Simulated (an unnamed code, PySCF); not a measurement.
Ga(H)(OH)2(OH2) (GaH₅O₃), SMILES O.[OH][GaH][OH] (of its parts, which are bonded in the computed structure), neutral, multiplicity 1. Atoms are numbered in the order given.

```xyz
9

Ga     0.3134     0.3583     0.0000
H      1.7570     0.9435     0.0000
O     -0.7182     0.2541     1.4907
H     -0.4372     0.7704     2.2513
O     -0.7182     0.2541    -1.4907
H     -0.4372     0.7704    -2.2513
O      0.2075    -1.7587     0.0000
H     -0.3829    -1.7947    -0.7754
H     -0.3829    -1.7947     0.7754
```
Charge 0, spin multiplicity 1.

The structure is a stationary point at ωB97X-D3(BJ)/def2-SVP. The values are those of a single conformer.

Vertical ionisation energy (IE) and electron affinity (EA) in eV. Rows of orbital energies are one-electron estimates. Where ΔSCF, EOM or ADC give a negative EA the extra electron is unbound and the value depends on the basis.

| level | IE | EA |
|---|---|---|
| −ε(HOMO), −ε(LUMO), HF/def2-TZVP (PySCF) | [?] | [?] |
| −ε(HOMO), −ε(LUMO), PBE/def2-TZVP (PySCF) | 6.50 | 0.62 |
| ΔSCF, CAM-B3LYP/def2-SVPD (unnamed code), final states of multiplicity 2 and 2 | 10.79 | -0.93 |
| ΔSCF, PBE/def2-SVPD (unnamed code), final states of multiplicity 2 and 2 | 9.95 | -0.65 |

### Question
What belongs in the gaps? (An estimate is asked for; the answer gives what the named calculation found.)

### Answer

- −ε(HOMO), −ε(LUMO), HF/def2-TZVP (PySCF), IE: 11.94
- −ε(HOMO), −ε(LUMO), HF/def2-TZVP (PySCF), EA: -3.10

### Question
What vertical singlet–triplet gap does ΔSCF give with CAM-B3LYP/def2-SVPD (unnamed code) and with PBE/def2-SVPD (unnamed code)? (The exact figures need the calculation; the answer reports its results.)

### Answer
6.81 and 5.84 eV (triplet above singlet where positive).
